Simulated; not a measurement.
Vertical ionisation energy (eV) of eight silicon and germanium compounds: PBE beside CAM-B3LYP, computed with an electronic-structure code for isolated molecules in the bases named; differences from unrounded values. The eight are the first of their class met in an unordered collection, after screening for sound electronic states; none was chosen by its value. Functionals give these values as differences of separate SCF runs (ΔSCF), EOM-CCSD as a root; each molecule has one DFT geometry for both levels.

```csv
molecule,basis,CAM-B3LYP,PBE,difference
"C2H8F2Si2, SMILES FC(F)C[SiH2][SiH3]",def2-SVPD,10.47,10.03,-0.44
"C2H5ClOSi, SMILES C=CO[SiH2]Cl",def2-SVPD,9.42,9.13,-0.29
"C3H11NSi2, SMILES C(C[SiH2]N)(=C)[SiH3]",def2-SVPD,9.03,8.41,-0.62
"C3H7ClOSi, SMILES O=CCC[SiH2]Cl",def2-SVPD,10.49,9.51,-0.97
"1,3-azasiletidine (C₂H₇NSi), SMILES C1NC[SiH2]1",def2-SVPD,8.76,8.57,-0.20
"C₃H₅FSi, SMILES FC=C=C[SiH3]",def2-SVPD,9.55,9.27,-0.27
"trifluorosilylmethanol (CH3F3OSi), SMILES OC[Si](F)(F)F",def2-SVPD,11.25,10.73,-0.52
"H11NSi4, SMILES N[Si]([SiH3])([SiH3])[SiH3]",def2-SVPD,8.80,8.36,-0.44
```

PBE lies below CAM-B3LYP in 8 and above it in 0 of the eight; the mean signed difference is -0.47 and the largest -0.97 eV.
